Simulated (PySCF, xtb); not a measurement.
Al(Cl)(OMe)(SeH) (CH4AlClOSe), SMILES [Al]([O]C)([Cl])[SeH].

GFN2-xTB (xtb 6.7.1) at its own geometry gives an orbital gap of 3.50 eV and a dipole moment of 1.61 D.

The structure is a stationary point at ωB97X-D3(BJ)/def2-SVP. Other conformers were not sampled.

### Question
What does PySCF with PBE/def2-TZVP give? (An estimate is asked for; the answer gives what the named calculation found.)

### Answer
gap 4.81 eV (levels -6.36 and -1.55 eV), dipole 0.71 D.
